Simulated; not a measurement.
Results of a calculation; reference values are marked as such.
Ac2+, 87 electrons, occupied as [Rn] 7s1. Code: a radial shooting solver on a logarithmic mesh with Libxc functionals. Model: non-relativistic Kohn-Sham, PBE, spin-polarised, spherical densities, point nucleus; open shells are filled with parallel spins first (spin-orbit coupling, left out, can overturn this in heavy ions); relativity is left out, which matters for an element this heavy.

Unscreened Slater integrals over Kohn-Sham orbitals (eV). They are taken over the spin-up orbitals.

| integral | value |
|---|---|
| F0(7s,7s) | 6.0492 |
| F0(7s,6p) | 7.3296 |
| G1(7s,6p) | 0.61588 |
| F0(7s,6s) | 7.4406 |
| G0(7s,6s) | 0.37034 |
| F0(7s,5d) | 7.8694 |
| G2(7s,5d) | 0.26883 |
| F0(6p,6p) | 12.254 |
| F2(6p,6p) | 6.7444 |
| F0(6p,6s) | 12.901 |
| G1(6p,6s) | 8.8597 |
| F0(6p,5d) | 14.989 |
| F2(6p,5d) | 4.8195 |
| G1(6p,5d) | 1.3177 |
| G3(6p,5d) | 1.2973 |
| F0(6s,6s) | 13.701 |
| F0(6s,5d) | 16.456 |
| G2(6s,5d) | 1.9349 |
| F0(5d,5d) | 25.728 |
| F2(5d,5d) | 13.686 |
| F4(5d,5d) | 9.3154 |

Run time: the calculation behind this took 0.29 s on one thread (processor not recorded).
